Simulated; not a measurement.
C2HCl2In⁺, that is InCl2(CCH) with one electron fewer, relaxed as a doublet with UKS r2SCAN-D4/def2-SVP, starting from the r2SCAN-D4/def2-SVP geometry of the neutral singlet. Force threshold 0.02 eV/Å.

In the def2 sets In takes a core potential; there is no spin–orbit coupling.

Start:

Cartesian coordinates in Å:
```
In -0.334 -0.917 -0.697
Cl -2.418 -1.007 -1.739
Cl 1.039 -2.750 -1.131
C 0.246 0.659 0.509
C 0.583 1.596 1.216
H 0.884 2.419 1.842
```

```tsv
step	energy (eV)	largest force component (eV/Å)	SCF passes
1	-32289.2978	1.415	97
2	-32289.3270	0.120	80
3	-32289.3278	0.051	87
4	-32289.3279	0.045	66
5	-32289.3285	0.022	79
6	-32289.3288	0.009	86
```

Force components are those of the run's own axes.

End:

```xyz
6

In   -0.348   -0.953   -0.725
Cl   -2.455   -0.985   -1.742
Cl    1.079   -2.764   -1.118
C     0.241    0.658    0.502
C     0.589    1.607    1.226
H     0.893    2.436    1.858
```

By distances, no bond broke or formed. The bond that changes most is In1–C4, from 2.07 to 2.11 Å (atoms count from 1).

No frequencies were taken in this run, so the end may be a saddle point.

Hardware: 4 threads of Arm Neoverse V2 on a shared host. Wall time 78 s.
